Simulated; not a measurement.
`F/C=C\C(F)(F)F`, relaxed with RKS PBE0-D4/def2-TZVP in the Gaussian-basis code of the program from a PBE-D4/def2-SVP geometry. The force threshold is 0.005 eV/Å; the program also tests the step.

Total charge 0; spin multiplicity 1.

Start:

```xyz
9

F     0.701   -0.712    1.886
C    -0.199    0.143    1.405
C    -0.409    0.382    0.101
C     0.300   -0.247   -1.057
F    -0.575   -0.932   -1.839
F     0.862    0.706   -1.845
F     1.274   -1.102   -0.688
H    -0.769    0.650    2.202
H    -1.185    1.112   -0.166
```

| step | energy (eV) | largest force (eV/Å) | largest move (Å) |
| --- | --- | --- | --- |
| 1 | -14002.5576 | 0.704 | 0.000 |
| 2 | -14002.6024 | 0.284 | 0.022 |
| 3 | -14002.6072 | 0.028 | 0.008 |
| 4 | -14002.6072 | 0.016 | 0.002 |
| 5 | -14002.6073 | 0.004 | 0.001 |

End:

```xyz
9

F     0.691   -0.701    1.874
C    -0.202    0.147    1.392
C    -0.405    0.376    0.107
C     0.299   -0.247   -1.047
F    -0.568   -0.920   -1.821
F     0.852    0.698   -1.825
F     1.264   -1.093   -0.697
H    -0.763    0.646    2.175
H    -1.169    1.095   -0.158
```

Run time 12 s (4 threads of an INTEL XEON PLATINUM 8581C on a shared host); peak host memory 0.62 GiB.

Hardware used for the timed runs behind this: 4 threads of Intel Xeon Platinum 8581C. The machines were shared, and the program was a development build.
